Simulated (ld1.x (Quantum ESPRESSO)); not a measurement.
# Cutoff test, titanium, TM

* Element: Ti
* Generator: ld1.x (Quantum ESPRESSO) 7.5
* Type: norm-conserving Troullier–Martins (Kleinman–Bylander form)
* Functional: PBEsol
* Relativity: non-relativistic
* Frozen core: [Ne]
* Valence charge: 12
* Reference configuration: 3s2 3p6 3d2 4s1.5 4p0.5
* Partial waves: 3s (bound): rc 1.15 bohr; 3p (bound): rc 1.45 bohr; 3d (bound): rc 2.05 bohr
* Local potential: all-electron potential smoothed inside 2.00 bohr (lloc = -1)
* Core correction: none

Occupied shells without a wave of their own: 4p, 4s. They enter only through the test configuration that unscreens the potential.

The pseudo-atom Hamiltonian at the reference potential is diagonalised in spherical Bessel functions j_l(qr) that vanish at 20 bohr, with q² up to the cutoff. All-electron valence levels (Ry): 3s -4.5788, 4s -0.3541, 3p -2.8938, 4p -0.1313, 3d -0.3712.

**Question.** How do the lowest levels (Ry) of each channel move with the cutoff, and are there ghosts?

**Answer.**

| cutoff (Ry) | s #1 | s #2 | s #3 | p #1 | p #2 | p #3 | d #1 | f #1 | f #2 | Σ f·Δε (mRy) |
| --- | --- | --- | --- | --- | --- | --- | --- | --- | --- | --- |
| 8 | -4.3031 | -0.3566 | -0.0114 | -1.6657 | -0.0698 | 0.0462 | 0.0184 | 0.0921 | 0.2112 | 8821.2 |
| 12 | -4.3638 | -0.3918 | -0.0161 | -2.2119 | -0.0960 | 0.0377 | 0.0116 | 0.0921 | 0.2112 | 5342.6 |
| 21 | -4.3919 | -0.4118 | -0.0193 | -2.7557 | -0.1224 | 0.0313 | -0.0524 | 0.0921 | 0.2112 | 1852.9 |
| 30 | -4.4688 | -0.4153 | -0.0201 | -2.8773 | -0.1282 | 0.0301 | -0.2111 | 0.0921 | 0.2112 | 643.7 |
| 40 | -4.5452 | -0.4167 | -0.0205 | -2.8926 | -0.1288 | 0.0299 | -0.3445 | 0.0921 | 0.2112 | 130.3 |
| 50 | -4.5634 | -0.4169 | -0.0206 | -2.8936 | -0.1289 | 0.0299 | -0.3689 | 0.0921 | 0.2112 | 38.5 |
| 70 | -4.5656 | -0.4169 | -0.0206 | -2.8938 | -0.1289 | 0.0299 | -0.3715 | 0.0921 | 0.2112 | 27.9 |
| 90 | -4.5725 | -0.4170 | -0.0207 | -2.8939 | -0.1289 | 0.0299 | -0.3715 | 0.0921 | 0.2112 | 13.0 |
| 110 | -4.5771 | -0.4170 | -0.0207 | -2.8939 | -0.1289 | 0.0299 | -0.3716 | 0.0921 | 0.2112 | 3.5 |
| 160 | -4.5783 | -0.4170 | -0.0207 | -2.8939 | -0.1289 | 0.0299 | -0.3716 | 0.0921 | 0.2112 | 1.0 |
| 200 | -4.5787 | -0.4170 | -0.0207 | -2.8939 | -0.1289 | 0.0299 | -0.3716 | 0.0921 | 0.2112 | 0.2 |
| 400 | -4.5788 | -0.4170 | -0.0207 | -2.8939 | -0.1289 | 0.0299 | -0.3716 | 0.0921 | 0.2112 | 0.0 |

Result: no extra level below or beside the all-electron valence levels (s, p, d, f tested); 10 mRy is reached at 100 Ry and 1 mRy at 160 Ry.

The potential misses its own reference levels by up to 0.8 eV. Its largest configuration-test error is -4667 meV.

Time and hardware: the calculation behind this took 1.8 s of wall time on one thread (processor not recorded).
